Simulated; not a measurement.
Consider the redistribution: `O[Si](O)(F)[SeH]` + `F[SiH2]NC[SiH3]` → `O[Si](O)(F)N[SiH2]F` + `[SiH3]C[SeH]`.

Gas-phase electronic energies from the program, PBE0-D4/def2-TZVP geometries. CCSD(T)/CBS is the MP2 limit (def2-TZVPP, def2-QZVPP) plus CCSD(T) − MP2 in def2-TZVPP, frozen cores. Functionals use def2-TZVPP. For Se outer-core shells are correlated without core-valence functions, which leaves a few kJ/mol of doubt a bond. Scalar relativity is left out up to krypton. Each species was taken in one conformer, which may not be the lowest.

```tsv
species	B2PLYP energy (Eh)
`O[Si](O)(F)[SeH]`	-2942.83955
`F[SiH2]NC[SiH3]`	-776.30045
`O[Si](O)(F)N[SiH2]F`	-986.93486
`[SiH3]C[SeH]`	-2732.23347
```

Work out ΔE.

ΔE = (-986.93486) + (-2732.23347) − (-2942.83955) − (-776.30045) = -0.02833 Eh = -74.4 kJ/mol. CCSD(T)/CBS gives -74.0 kJ/mol.

Largest T1 diagnostic among the species: 0.011.

In def2-TZVPP, CCSD(T) changes the Hartree–Fock value by +6.3 kJ/mol (the triples alone add +1.3 kJ/mol) and MP2 changes it by +4.7 kJ/mol. From PBE to PBE0 (25 % exact exchange), in def2-TZVPP and without D4, ΔE moves by −5.7 kJ/mol.

Wall times of runs on species here: PBE0-D4/def2-TZVP vibrational analysis (2 runs), 2.4 min each. They ran on 2 to 4 threads of Arm Neoverse V1. Shared hosts; development build.
